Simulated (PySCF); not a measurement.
One of the candidates below gave these computed data.

All candidates are C5H16O2Si2.

- Rotational structure: rotational constants A, B, C: 1.268, 0.803, 0.613 GHz [GFN2-xTB]
- NMR, other nuclei: isotropic shieldings of nuclei other than C and H, by class: 239 (1 O), 274 (1 O), 374 (1 Si), 382 (1 Si) ppm [GIAO PBE0/pcSseg-1]
- 13C NMR: chemical shifts (computed TMS as zero) by class: 67.2 (1 C), 27.8 (1 C), 25.9 (1 C), 1.1 (1 C), 0.7 (1 C) ppm [GIAO PBE0/pcSseg-1]
- 1H NMR: chemical shifts (computed TMS as zero) by class: 5.25 (1 H), 5.24 (1 H), 5.07 (1 H), 4.30 (1 H), 1.27 (3 H), 1.26 (3 H), 0.35 (3 H), 0.05 (3 H) ppm [GIAO PBE0/pcSseg-1]
- Dipole: 1.21 D [PBE0/pcSseg-1]

Gas-phase values; electronic properties from PySCF, density fitting. Levels stand in brackets. Isolated species at its GFN2-xTB geometry (one conformer only). NMR classes are plain means over equivalent atoms (diastereotopic ones count apart unless rotation or inversion swaps them), as if these changed places fast.

**Question.** Which candidate is it?
A. `C[SiH2]O[Si@@H](C)OC(C)C`
B. `CC[C@](CO)(O[SiH3])[SiH2]C`
C. `CC(C)(C)CO[SiH2]O[SiH3]`
D. `CC[C@@](C)(CO)[SiH2]O[SiH3]`

**Answer.** A. It is `C[SiH2]O[Si@@H](C)OC(C)C`. Numbering: `[CH3:1][SiH2:2][O:3][Si@@H:4]([CH3:5])[O:6][CH:7]([CH3:8])[CH3:9]`. Its formula, C5H16O2Si2, gives 0 degrees of unsaturation, so no ring and no π bond. 5 carbons fall into 5 classes; from least to most shielded: sp3 carbon bound to oxygen [C7] (67.2 ppm), methyl carbon [C9] (27.8 ppm), methyl carbon [C8] (25.9 ppm), Si-methyl carbon [C1] (1.1 ppm), Si-methyl carbon [C5] (0.7 ppm). Hydrogen classes from least to most shielded: 1 H on an oxygen-bound silicon, Si2 (5.25 ppm), 1 H on an oxygen-bound silicon, Si2 (5.24 ppm), 1 H on an oxygen-bound silicon, Si4 (5.07 ppm), 1 H on an sp3 carbon bound to oxygen, C7 (4.30 ppm), 3 H on a methyl carbon, C9 (1.27 ppm, a mean of values up to 0.5 ppm apart in this geometry), 3 H on a methyl carbon, C8 (1.26 ppm, a mean of values up to 0.6 ppm apart in this geometry), 3 H on an Si-methyl carbon, C1 (0.35 ppm, a mean of values up to 0.7 ppm apart in this geometry), 3 H on an Si-methyl carbon, C5 (0.05 ppm). The other shieldings belong to: 239 ppm, silyl ether oxygen [O6]; 274 ppm, siloxane oxygen [O3]; 374 ppm, oxygen-bound silicon [Si2]; 382 ppm, oxygen-bound silicon [Si4]. The optimised geometry has point group C1 and is an asymmetric top.

The others, at the same levels:
- `CC(C)(C)CO[SiH2]O[SiH3]` fails: it has 3 carbon classes against 5; its computed 13C shifts are 72.8 (1 C), 35.6 (1 C), 27.3 (3 C) ppm, 1H shifts are 5.20 (3 H), 4.94 (2 H), 3.53 (2 H), 1.01 (9 H) ppm and rotational constant A is 2.615 GHz (against 1.268 GHz).
- `CC[C@](CO)(O[SiH3])[SiH2]C` fails: its computed 13C shifts are 77.4 (1 C), 66.9 (1 C), 30.1 (1 C), 12.1 (1 C), -12.1 (1 C) ppm, 1H shifts are 5.02 (3 H), 4.09 (1 H), 4.03 (1 H), 4.03 (1 H), 3.96 (1 H), 2.42 (1 H), 1.45 (1 H), 0.93 (1 H), 0.91 (3 H), 0.25 (3 H) ppm and rotational constant A is 1.214 GHz (against 1.268 GHz).
- `CC[C@@](C)(CO)[SiH2]O[SiH3]` fails: its computed 13C shifts are 77.2 (1 C), 34.5 (1 C), 32.3 (1 C), 19.5 (1 C), 12.6 (1 C) ppm, 1H shifts are 5.22 (1 H), 5.16 (1 H), 5.12 (3 H), 4.31 (1 H), 3.30 (1 H), 1.70 (1 H), 1.37 (3 H), 1.35 (1 H), 0.88 (3 H), 0.71 (1 H) ppm and rotational constant A is 1.785 GHz (against 1.268 GHz).

Each candidate is one conformer, not necessarily the lowest. Dipoles, sizes and rotational constants follow the conformer. The torsions of the flexible species, by atom-mapped SMILES:
- `[CH3:1][SiH2:2][O:3][Si@@H:4]([CH3:5])[O:6][CH:7]([CH3:8])[CH3:9]`: C1–Si2–O3–Si4 -28°, Si2–O3–Si4–C5 -63°, O3–Si4–O6–C7 44°, Si4–O6–C7–C8 88°
- `[CH3:1][C:2]([CH3:3])([CH3:4])[CH2:5][O:6][SiH2:7][O:8][SiH3:9]`: C1–C2–C5–O6 -179°, C2–C5–O6–Si7 -155°, C5–O6–Si7–O8 175°, O6–Si7–O8–Si9 151°

The conformers of `CC[C@](CO)(O[SiH3])[SiH2]C` and `CC[C@@](C)(CO)[SiH2]O[SiH3]` aren't listed.

Timing: 4 timed runs behind this (PBE0/pcSseg-1 NMR shielding; inputs of 25 atoms) needed 86 s to 2.3 min of wall time each, on one thread of various Arm Neoverse and Intel Xeon processors. The hosts were shared with other jobs.
